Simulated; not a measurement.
CH8GaNSi (`C[SiH](N)[GaH2]`), relaxed with RKS PBE0-D4/def2-TZVP from a GFN2-xTB geometry. The force threshold is 0.005 eV/Å; the program also tests the step.

Charge 0, multiplicity 1.

Start:

```xyz
12

C     1.061    0.167    1.383
Si   -0.275    0.563    0.079
N    -1.614   -0.485    0.424
Ga    0.421   -0.228   -2.097
H     2.000    0.642    1.107
H     0.795    0.515    2.376
H     1.237   -0.905    1.438
H    -0.592    2.018    0.193
H    -2.307   -0.604   -0.300
H    -2.066   -0.458    1.326
H     1.926   -0.457   -2.666
H    -0.585   -0.767   -3.264
```

Problem. How much energy does the relaxation release, and in how many steps? (Best estimate.)

Solution. Computed: 11.97 kJ/mol, in 15 steps, 2 of them rejected.

Problem. Which bonds change most? (Best estimate.)

Solution. The program gave: Ga4–H12 from 1.632 to 1.580 Å; Ga4–H11 from 1.625 to 1.577 Å; C1–Si2 from 1.909 to 1.874 Å; Si2–H8 from 1.494 to 1.505 Å.

Problem. Give the relaxed structure. (Best estimate.)

Solution. Computed: 
```xyz
12

C     1.059    0.112    1.380
Si   -0.231    0.428    0.058
N    -1.666   -0.447    0.471
Ga    0.437   -0.267   -2.156
H     1.975    0.666    1.163
H     0.695    0.441    2.358
H     1.304   -0.950    1.450
H    -0.417    1.920    0.011
H    -2.355   -0.626   -0.242
H    -2.115   -0.283    1.360
H     1.917   -0.113   -2.680
H    -0.603   -0.881   -3.174
```

Wall times of runs on this molecule (12 atoms): PBE0-D4/def2-TZVP relaxation, 64 s; PBE0-D4/def2-TZVP vibrational analysis, 2.8 min. They ran on 4 threads of Arm Neoverse V1. The hosts were shared, and the program was a development build.
